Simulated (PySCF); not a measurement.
Positional isomers: propene amino. Gas-phase values, no solvent. One relaxed conformer stands for each flexible species; it need not be the lowest. Strings in code marks are SMILES.

The HOMO from two functionals at the same geometries (r2SCAN-D4/def2-TZVP), both in PySCF: PBE-D3(BJ)/def2-TZVP and r2SCAN-D4/def2-TZVP. 

```csv
species,PBE-D3(BJ)/def2-TZVP (eV)
`C(C)(=C)N`,-4.76
`C(C=C)N`,-5.58
`C/C=C/N`,-4.57
`C(/C)=C/N`,-4.60
```

### Question
What does r2SCAN-D4/def2-TZVP give for each?

### Answer

- `C(C)(=C)N`: -4.95
- `C(C=C)N`: -5.89
- `C/C=C/N`: -4.75
- `C(/C)=C/N`: -4.78
Over these rows, drawn at random from the members with no instability flagged (it was tested for open shells, ions and some series alone), PBE minus r2SCAN-D4: mean +0.22 eV, from +0.18 eV to +0.31 eV.
